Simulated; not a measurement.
Species: Te+. Configuration: [Kr] 4d9 5s2 5p3 6p1 (not the ground configuration). Calculated with a radial shooting solver on a logarithmic mesh with Libxc functionals: Dirac Kohn-Sham, LDA (Slater exchange, Perdew-Zunger correlation), spin-unpolarised, spherical densities, finite nucleus; open shells fill j = l - 1/2 first; Fermi nuclear charge, rms radius 4.7423 fm.

Normalised radial functions P(r) = r R(r) (large component), r in bohr:

r,6p1/2
0.003956,0.0026
0.005404,0.0041
0.007442,0.0066
0.01017,0.0105
0.01389,0.0166
0.01898,0.0254
0.02592,0.0371
0.0357,0.0509
0.04877,0.0616
0.06663,0.0613
0.09103,0.0393
0.1244,-0.0091
0.1699,-0.0678
0.234,-0.0933
0.3196,-0.0406
0.4367,0.0717
0.5966,0.1433
0.815,0.0749
1.113,-0.1048
1.533,-0.2428
2.095,-0.1841
2.862,0.0720
3.91,0.3632
5.341,0.4878
7.297,0.3659
10.05,0.1430
13.73,0.0267
18.75,0.0020

6p1/2: eigenvalue -5.226 eV, 4 radial nodes at r = 0.118, 0.361, 0.938, 2.66 bohr, <r> = 5.81 bohr, 90 % of the charge inside 8.28 bohr.

Cost: the calculation behind this took 0.2 s on one thread (processor not recorded).
